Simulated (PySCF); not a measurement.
## Ionisation energy along the 11-electron series

Calculated with PySCF 2.14 and a two-component X2C-1e Hamiltonian (Gaussian nucleus, no Breit or QED terms), each ion in its own even-tempered basis scaled to its charge; GMP2 freezes 1s2 and drops the highest virtual spinors. Values in eV. NIST values: (m) measured, (s) semi-empirical, (t) theoretical.

```tsv
ion	configuration	GHF (spin-free)	GMP2 (spin-free)	GHF (screened spin-orbit)	GMP2 (screened spin-orbit)	NIST
Md⁹⁰⁺	[Ne] 3s1	15463.7	15464.7	15458.6	15459.6	15400 ± 300 (t)
No⁹¹⁺	[Ne] 3s1	15866.8	15867.8	15861.3	15862.3	15800 ± 300 (t)
Lr⁹²⁺	[Ne] 3s1	16278.3	16279.3	16272.4	16273.4	16200 ± 400 (t)
```

Between Z = 101 and Z = 103 the GMP2 (screened spin-orbit) value grows as Z to the power 2.62.
